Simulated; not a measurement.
The numbers below are computed, except where a source is named.
All-electron atom: Cf+ in [Rn] 5f10 7s1. Code: a radial shooting solver on a logarithmic mesh with Libxc functionals. Model: scalar-relativistic Kohn-Sham, PBE, spin-unpolarised, spherical densities, finite nucleus; Fermi nuclear charge, rms radius 5.84 fm (estimated from 0.836 A^(1/3) + 0.57 fm).

Unscreened Slater integrals over Kohn-Sham orbitals (hartree). Empty in this configuration: 6d.

F0(7s,7s): 0.25146
F0(7s,5f): 0.31821
G3(7s,5f): 0.018713
F0(7s,6p): 0.30870
G1(7s,6p): 0.032091
F0(7s,6s): 0.31610
G0(7s,6s): 0.011714
F0(7s,6d): 0.26913
G2(7s,6d): 0.11451
F0(5f,5f): 0.77217
F2(5f,5f): 0.37590
F4(5f,5f): 0.24332
F6(5f,5f): 0.17795
F0(5f,6p): 0.61361
F2(5f,6p): 0.26801
G2(5f,6p): 0.17937
G4(5f,6p): 0.13078
F0(5f,6s): 0.71814
G3(5f,6s): 0.22425
F0(5f,6d): 0.38466
F2(5f,6d): 0.10865
F4(5f,6d): 0.054973
G1(5f,6d): 0.063283
G3(5f,6d): 0.045147
G5(5f,6d): 0.033345
F0(6p,6p): 0.54469
F2(6p,6p): 0.29645
F0(6p,6s): 0.60159
G1(6p,6s): 0.36561
F0(6p,6d): 0.36948
F2(6p,6d): 0.15605
G1(6p,6d): 0.15967
G3(6p,6d): 0.098577
F0(6s,6s): 0.68985
F0(6s,6d): 0.38322
G2(6s,6d): 0.068506
F0(6d,6d): 0.29923
F2(6d,6d): 0.15127
F4(6d,6d): 0.097879

Derived for the open shells (J is the average intra-shell exchange parameter used in DFT+U). 5f: F4/F2 = 0.647, F6/F2 = 0.473, J = (286 F2 + 195 F4 + 250 F6)/6435 = 0.03099 hartree.

Time and hardware: the run behind this took 0.19 s on one thread (processor not recorded).
